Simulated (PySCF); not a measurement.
**Removal energies of Db⁹⁵⁺ from EOM-IP-GCCSD**

Reference: closed-shell Db⁹⁵⁺, [Ne]; one electron is removed. Calculated with PySCF 2.14, two-component X2C-1e with screened spin-orbit coupling, an uncontracted even-tempered set (16 s from 26 bohr⁻², ratio 2.6; 14 p from 33 bohr⁻², ratio 2.6; 6 d from 34 bohr⁻², ratio 2.8; 3 f from 690 bohr⁻², ratio 2.8); frozen 1s2; the 44 highest virtual spinors dropped; of the others 52 kept and the rest restored at second order. No Breit or QED terms. Binding energies in eV.

```json
{"level": "2s1/2", "Koopmans": "42448.5", "second order": "42443.7", "EOM-CCSD": "42443.8"}
{"level": "2p1/2", "Koopmans": "41595.6", "second order": "41590.7", "EOM-CCSD": "41590.8"}
{"level": "2p3/2", "Koopmans": "33828.0", "second order": "33826.3", "EOM-CCSD": "33826.3"}
```

For comparison, the ionisation energy of Db⁹⁵⁺ is 33800 ± 400 eV (theoretical estimate listed by NIST; NIST Atomic Spectra Database, ionization energies).
